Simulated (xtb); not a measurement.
xtb input (GFN1-xTB):

```bash
xtb mol.xyz --gfn 1 --sp --chrg 0 --uhf 0
```
mol.xyz:
```
11

C     -1.34361278     0.05966313    -0.07697679
C     -0.72084095    -1.30222511    -0.05366707
C      0.60079069    -1.36266177     0.02203418
C      1.34345285    -0.06321322     0.07693465
S      0.05620745     1.24769834     0.01481050
H     -1.91518948     0.22956289    -0.99222903
H     -2.01684264     0.21323072     0.76944572
H     -1.35228589    -2.18149495    -0.09825461
H      1.15058195    -2.29594815     0.04510622
H      1.92701238     0.03288287     0.99534433
H      2.02866554     0.04921504    -0.76633042
```

End of the output:

```
         :::::::::::::::::::::::::::::::::::::::::::::::::::::
         ::                     SUMMARY                     ::
         :::::::::::::::::::::::::::::::::::::::::::::::::::::
         :: total energy             -15.360792281176 Eh    ::
         :: gradient norm              0.013948805668 Eh/a0 ::
         :: HOMO-LUMO gap              3.948171049077 eV    ::
         ::.................................................::
         :: SCC energy               -15.548847380543 Eh    ::
         :: -> electrostatic           0.003994797787 Eh    ::
         :: repulsion energy           0.192187517716 Eh    ::
         :: dispersion energy         -0.004132418349 Eh    ::
         :: halogen bond corr.         0.000000000000 Eh    ::
         :: add. restraining           0.000000000000 Eh    ::
         :: total charge              -0.000000000000 e     ::
         :::::::::::::::::::::::::::::::::::::::::::::::::::::

           -------------------------------------------------
          |                Property Printout                |
           -------------------------------------------------

    * Orbital Energies and Occupations

         #    Occupation            Energy/Eh            Energy/eV
      -------------------------------------------------------------
         1        2.0000           -0.8540851             -23.2408
         2        2.0000           -0.6587262             -17.9249
         3        2.0000           -0.6422269             -17.4759
         4        2.0000           -0.6194499             -16.8561
         5        2.0000           -0.5854539             -15.9310
         6        2.0000           -0.5682957             -15.4641
         7        2.0000           -0.5501869             -14.9713
         8        2.0000           -0.5272118             -14.3462
         9        2.0000           -0.5041259             -13.7180
        10        2.0000           -0.4904666             -13.3463
        11        2.0000           -0.4869348             -13.2502
        12        2.0000           -0.4651361             -12.6570
        13        2.0000           -0.4350721             -11.8389
        14        2.0000           -0.3845653             -10.4646 (HOMO)
        15                         -0.2394727              -6.5164 (LUMO)
        16                         -0.1930017              -5.2518
        17                         -0.1505373              -4.0963
        18                         -0.1057414              -2.8774
Note: The following floating-point exceptions are signalling: IEEE_DENORMAL
normal termination of xtb
        19                         -0.0999791              -2.7206
        20                         -0.0954940              -2.5985
        21                         -0.0796632              -2.1677
        22                         -0.0673842              -1.8336
        23                         -0.0641388              -1.7453
        24                         -0.0211363              -0.5751
        25                         -0.0208785              -0.5681
       ...                                ...                  ...
        37                          0.6099056              16.5964
      -------------------------------------------------------------
                  HL-Gap            0.1450926 Eh            3.9482 eV
             Fermi-level           -0.3120190 Eh           -8.4905 eV

  Mulliken/CM5 charges         n(s)   n(p)   n(d)
     1C     0.01596 -0.07168   1.035  2.949  0.000
     2C    -0.04373 -0.10206   1.067  2.977  0.000
     3C    -0.04373 -0.10206   1.067  2.977  0.000
     4C     0.01596 -0.07168   1.035  2.949  0.000
     5S    -0.13638 -0.17791   1.935  4.209 -0.007
     6H     0.03101  0.08668   0.969  0.000  0.000
     7H     0.03101  0.08668   0.969  0.000  0.000
     8H     0.03395  0.08933   0.966  0.000  0.000
     9H     0.03395  0.08933   0.966  0.000  0.000
    10H     0.03101  0.08668   0.969  0.000  0.000
    11H     0.03101  0.08668   0.969  0.000  0.000

Wiberg/Mayer (AO) data.
largest (>0.10) Wiberg bond orders for each atom

 ---------------------------------------------------------------------------
     #   Z sym  total        # sym  WBO       # sym  WBO       # sym  WBO
 ---------------------------------------------------------------------------
     1   6 C    3.989 --     2 C    1.029     5 S    0.973     7 H    0.971
                             6 H    0.971
     2   6 C    3.994 --     3 C    1.933     1 C    1.029     8 H    0.968
     3   6 C    3.994 --     2 C    1.933     4 C    1.029     9 H    0.968
     4   6 C    3.989 --     3 C    1.029     5 S    0.973    11 H    0.971
                            10 H    0.971
     5  16 S    2.030 --     4 C    0.973     1 C    0.973
     6   1 H    1.018 --     1 C    0.971
     7   1 H    1.018 --     1 C    0.971
     8   1 H    1.002 --     2 C    0.968
     9   1 H    1.002 --     3 C    0.968
    10   1 H    1.018 --     4 C    0.971
    11   1 H    1.018 --     4 C    0.971
 ---------------------------------------------------------------------------

Topologies differ in total number of bonds
Writing topology from bond orders to xtbtopo.mol

 dipole moment from electron density (au)
     X       Y       Z
  -0.0240  -0.5337  -0.0063  total (Debye):    1.358

           -------------------------------------------------
          | TOTAL ENERGY              -15.360792281176 Eh   |
          | GRADIENT NORM               0.013948805668 Eh/α |
          | HOMO-LUMO GAP               3.948171049077 eV   |
           -------------------------------------------------

------------------------------------------------------------------------
------------------------------------------------------------------------
 total:
 SCF:
```
